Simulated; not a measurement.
Species: No+. Configuration: [Rn] 5f14 7s1. Method: non-relativistic Kohn-Sham, r2SCAN, spin-polarised, spherical densities, point nucleus; open shells are filled with parallel spins first (spin-orbit coupling, left out, can overturn this in heavy ions); meta-GGA in the generalised Kohn-Sham scheme; relativity is left out, which matters for an element this heavy; computed with a radial shooting solver on a logarithmic mesh with Libxc functionals.

X-ray form factor f0, the Fourier transform of the density (f0(0) = 101):

sin(theta)/lambda (1/angstrom)  f0 (electrons)
0.05                                    99.726
0.1                                     96.486
0.15                                    92.208
0.2                                     87.419
0.25                                    82.438
0.3                                     77.541
0.4                                     68.673
0.5                                     61.269
0.6                                     55.098
0.8                                     45.559
1                                       38.822
1.25                                    32.730
1.5                                     27.769
2                                       19.771

The run behind this took 0.56 s of wall time on one thread (processor not recorded).
